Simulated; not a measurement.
Reactions of C2H6BFO (`COCBF`).

Program: an electronic-structure code. Geometries: PBE0-D4/def2-TZVP. ΔE: electronic, gas phase. CBS: MP2 limit from def2 TZ/QZ plus the TZ coupled-cluster correction, frozen cores. This one scheme is used for every species. Double bonds are as drawn, so ΔE can hold a change between cis and trans. Functionals use def2-TZVPP. One conformer a species, not always the lowest.

| reaction | B2PLYP (kJ/mol) | MP2/CBS(def2) (kJ/mol) |
| --- | --- | --- |
| `COCBF` + `CCCCO` → `OCCBF` + `CCCOC` | -25 | -26 |
| `COCBF` + `OBO` → `OBOBF` + `COC` | -132 | -129 |
| `COCBF` + `[SiH3]S` → `COCS[SiH3]` + `BF` | 35 | 26 |
| `COCBF` + H–F → `FBF` + `COC` | -173 | -162 |
| `COCBF` + `[SiH3]N[SiH3]` → `FBN([SiH3])[SiH3]` + `COC` | -128 | -132 |
| `COCBF` + `B/C=C(/C)F` → `BBCOC` + `C/C(F)=C\F` | 286 | 301 |
| `COCBF` + `OCF` → `FBCF` + `COCO` | 1 | 1 |
| `COCBF` + NH₃ → `COCN` + `BF` | 41 | 44 |
| `COCBF` + `C#COC` → `C#CBF` + `COCOC` | -100 | -105 |
| `COCBF` + `N=CCO` → `COCBC=N` + `OCF` | 176 | 185 |

Task: Give the CCSD(T)/CBS values in the same order. (Best estimate.)

Result: the program gave: -25, -128, 32, -162, -129, 285, 1, 44, -105, 177 kJ/mol.

Largest T1 diagnostic: 0.015, for `C#CBF`.

Wall-clock times of runs on species here (2 to 15 atoms): PBE0-D4/def2-TZVPP single point (27 runs), 0.15 to 4.9 s each; PBE0-D4/def2-TZVP vibrational analysis (18 runs), 1.2 s to 3.7 min each. They ran on 2 to 4 threads of various AMD EPYC, Arm Neoverse and Intel Xeon processors (where recorded). Some hosts were shared, so the times are rough. The program was a development build.
